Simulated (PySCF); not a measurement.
B(Cl)(Me)(Et) (C3H8BCl), SMILES CCB(C)Cl. Heavy atoms are numbered as in [B:1]([Cl:2])([CH3:3])[CH2:7][CH3:8]. Hydrogens are named by the atom that carries them.

Geometry: r2SCAN-D4/def2-SVP. Other conformers were not sampled.

Calculation: M06-2X/def2-TZVP (PySCF).

Atomic charges (e), one atom of each kind:

| atom | meta-Löwdin | Löwdin | IAO |
|---|---|---|---|
| B1 | 0.25 | -0.87 | 0.30 |
| Cl2 | -0.13 | 0.54 | -0.12 |
| C3 (CH3) | -0.46 | -0.28 | -0.58 |
| H on C3 | 0.14 | 0.16 | 0.17 |
| C7 (CH2) | -0.31 | -0.26 | -0.41 |
| C8 (CH3) | -0.32 | -0.31 | -0.40 |
| H on C7 | 0.12 | 0.17 | 0.15 |
| H on C8 | 0.11 | 0.13 | 0.14 |

Computed Mayer and Wiberg (Löwdin basis) orders of the bonds:
```json
[
 {"bond": "B1–Cl2", "Mayer": "1.30", "Wiberg": "2.05"},
 {"bond": "B1–C3", "Mayer": "1.02", "Wiberg": "1.35"},
 {"bond": "B1–C7", "Mayer": "1.07", "Wiberg": "1.28"},
 {"bond": "C7–C8", "Mayer": "0.94", "Wiberg": "1.27"}
]
```
